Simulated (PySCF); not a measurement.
C₃H₄O₂Si, SMILES O=C1CC(=O)[SiH2]1. Atoms are numbered in the order given.

```xyz
10

O     -2.3528     0.0000     0.5101
C     -1.1783     0.0000     0.2670
C      0.0000     0.0000     1.2670
C      1.1783     0.0000     0.2670
O      2.3528     0.0000     0.5101
Si     0.0000     0.0000    -1.3201
H      0.0000    -0.8896     1.9242
H      0.0000     0.8896     1.9242
H      0.0000     1.2265    -2.1675
H      0.0000    -1.2265    -2.1675
```

Geometry: B3LYP-D3(BJ)/def2-SVP. The structure was generated by enumeration, and PubChem lists no compound with its InChIKey, so it may never have been made.

Calculation: PBE/def2-TZVP run with PySCF.

Atomic charges (e):

```
atom  meta-Löwdin  Mulliken    IAO  Löwdin
----  -----------  --------  -----  ------
O1          -0.32     -0.19      …    0.17
C2           0.19      0.03   0.16   -0.39
C3          -0.33     -0.06      …   -0.22
C4           0.19      0.03   0.16   -0.39
O5          -0.32     -0.19      …    0.17
Si6          0.35      0.08      …    0.35
H7           0.16      0.14   0.20    0.17
H8           0.16      0.14   0.20    0.17
H9          -0.04      0.01  -0.07   -0.01
H10         -0.04      0.01  -0.07   -0.01
```

Q: Complete the blanks. (An estimate is asked for; the answer gives what the named calculation found.)

A: 
- O1, IAO: -0.33
- C3, IAO: -0.39
- O5, IAO: -0.33
- Si6, IAO: 0.48

Q: Give the Mayer and Wiberg (Löwdin basis) orders of the bonds. (The exact figures need the calculation; the answer reports its results.)

A: 
```csv
bond,Mayer,Wiberg
O1–C2,2.13,2.79
C2–C3,0.87,1.17
C3–C4,0.87,1.17
C4–O5,2.13,2.79
C2–Si6,0.96,0.99
C4–Si6,0.96,0.99
C3–H7,0.88,0.82
C3–H8,0.88,0.82
Si6–H9,0.92,0.93
Si6–H10,0.92,0.93
```
